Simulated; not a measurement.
Results of a calculation; reference values are marked as such.
Q: These are the eigenvalues of the occupied orbitals of an atom or ion with whole-number occupations (Ry). Level of theory: Dirac Kohn-Sham, LB94 model potential, spin-unpolarised, spherical densities, finite nucleus; Fermi nuclear charge, rms radius of each element as measured or else 0.836 A^(1/3) + 0.57 fm (a radial shooting solver on a logarithmic mesh with Libxc functionals).

1s1/2: -10040.70
2s1/2: -2355.605
2p1/2: -2304.040
2p3/2: -1946.430
3s1/2: -945.2073
3p1/2: -926.2769
3p3/2: -829.0021

Which element is it, and in what charge state? The configuration may be excited. Open shells, if any, fill j = l - 1/2 first.

A: Z = 96, curium, charge +81: Cm81+ in [Ne] 3s2 3p3. The list shows which subshells hold electrons but not how many an open one holds; the 1s level, -5020.3 hartree, gives Z - s = 100.2 by -(Z - s)^2/2, which with screening and relativity narrows Z to a few neighbours, and the depths of the outer levels then fix element, charge and occupations together.

Run time: the run behind this took 0.08 s (wall time) on one thread (processor not recorded).
